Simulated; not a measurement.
All-electron atom: Fl I in [Rn] 5f14 6d10 7s2 7p1 6f1 (a chosen configuration; the ground configuration is not known).

Method: scalar-relativistic Kohn-Sham, RPBE, spin-polarised, spherical densities, finite nucleus; open shells are filled with parallel spins first (spin-orbit coupling, left out, can overturn this in heavy ions); Fermi nuclear charge, rms radius 6.1 fm (estimated from 0.836 A^(1/3) + 0.57 fm); computed with a radial shooting solver on a logarithmic mesh with Libxc functionals.

Energy parts (eV):
total: -1339672.06
kinetic: 1802285.95
electron-nucleus: -3595687.34
Hartree: 472988.47
exchange-correlation: -19259.14

Orbitals (lengths in bohr, moments of r in powers of bohr; <r^-3> diverges for s and p1/2):
orbital  occ.  eigenvalue (eV)       <r>      <r^2>    <1/r>     <r^-3>
1s up       1        -201838.7  0.009468  0.0001318    196.3          -
1s down     1        -201838.7  0.009468  0.0001318    196.3          -
2s up       1        -41469.50   0.03979   0.001910    46.34          -
2s down     1        -41469.50   0.03979   0.001910    46.34          -
2p up       3        -30737.03   0.04059   0.002035    32.17     126700
2p down     3        -30737.03   0.04059   0.002035    32.17     126700
3s up       1        -11169.18    0.1042    0.01249    16.41          -
3s down     1        -11169.18    0.1042    0.01249    16.41          -
3p up       3        -8313.800    0.1145    0.01526    12.60      33620
3p down     3        -8313.796    0.1145    0.01526    12.60      33620
3d up       5        -6645.546    0.1059    0.01310    11.29       2867
3d down     5        -6645.543    0.1059    0.01310    11.29       2867
4s up       1        -3224.435    0.2221    0.05574    7.157          -
4s down     1        -3224.430    0.2221    0.05574    7.157          -
4p up       3        -2301.450    0.2510    0.07157    5.741       9840
4p down     3        -2301.445    0.2510    0.07157    5.741       9840
4d up       5        -1667.264    0.2595    0.07731    5.123      793.2
4d down     5        -1667.259    0.2595    0.07731    5.123      793.2
4f up       7        -1087.556    0.2458    0.06954    4.755      186.2
4f down     7        -1087.551    0.2458    0.06954    4.755      186.2
5s up       1        -856.2778    0.4371     0.2136    3.396          -
5s down     1        -856.2691    0.4371     0.2136    3.396          -
5p up       3        -547.9436    0.5083     0.2898    2.749       2847
5p down     3        -547.9359    0.5083     0.2898    2.749       2847
5d up       5        -315.4373    0.5719     0.3700    2.352      204.1
5d down     5        -315.4266    0.5718     0.3700    2.352      204.1
5f up       7        -103.7975    0.6724     0.5238    1.925      35.83
5f down     7        -103.7825    0.6724     0.5238    1.925      35.83
6s up       1        -167.6828    0.8828     0.8675    1.561          -
6s down     1        -167.6593    0.8829     0.8676    1.561          -
6p up       3         -82.8575     1.106      1.368    1.195      595.0
6p down     3         -82.8450     1.106      1.366    1.195      595.0
6d up       5         -22.5448     1.540      2.722   0.8395      26.16
6d down     5         -22.3951     1.531      2.685   0.8441      26.47
6f up       1          -0.4843     16.17      284.5  0.06825  0.0007197
7s up       1         -20.7592     2.136      5.118   0.5986          -
7s down     1         -20.2668     2.124      5.065   0.6037          -
7p up       1          -7.5689     3.224      11.83   0.3868      51.88

The highest occupied level is 6f up at -0.484 eV. The electron density at the nucleus is 4.893e+07 e/bohr^3 (large components only). Summed over all electrons, <r^2> = 359.3 bohr^2, which gives a Langevin (diamagnetic) susceptibility term of -285 x 10^-6 cm^3/mol.

Empty levels of this run are not shown, since the potential may be unsettled where no density lies.

The run behind this needed 0.68 s (wall time) on one thread (processor not recorded).
